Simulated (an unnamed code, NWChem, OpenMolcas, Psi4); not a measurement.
# Abstraction of Br: C2H3BrF2 + NO → C2H3F2 + NBrO

Gas-phase species: C2H3BrF2 (2-bromo-1,1-difluoroethane) `FC(F)CBr`, singlet; NO (nitric oxide), doublet; C2H3F2 `[CH2]C(F)F`, doublet; NBrO (nitrosyl bromide) `O=NBr`, singlet. A radical takes Br: the energy is the difference in strength between the C–Br bond broken and the N–Br bond made.

Shapes, held fixed at every level: PBE0-D4/def2-TZVP. Flexible molecules stand in one conformer, not always the lowest. Programs: unnamed code, NWChem 7.3.0, OpenMolcas 26.06, Psi4 1.11. A level may come from different programs for different species; with the same settings they agree closely. Electronic energies: no zero-point or thermal term.

| level | kind | ΔE (kJ/mol) |
| --- | --- | --- |
| HF/STO-3G | Hartree–Fock | +301.4 |
| HF/3-21G | Hartree–Fock | +240.7 |
| HF/def2-SVP | Hartree–Fock | +244.9 |
| B3LYP/6-31G* (spherical functions) | global hybrid | +160.2 |
| PBE0/def2-SVP | global hybrid | +177.0 |

PBE0/def2-SVP gives ΔE = +177.0 kJ/mol; the levels span +160.2 to +301.4. The median of the levels is +240.7. No measured value is set beside it here. Spin contamination: NO (⟨S²⟩ up to 0.91). Open shells run unrestricted. Relativity is left out for Br. PBE0/def2-SVP lies outside the range of the other correlated levels here, so it shouldn't be taken on trust. Rows in sets without polarisation functions are far from converged.

Timing: PBE0-D4/def2-TZVP vibrational analysis in the unnamed code (2 runs, 2 to 7 atoms), 3.5 to 71 s each on 2 threads. Each time covers all that its run computed. The hosts were shared, and the unnamed code was a development build.
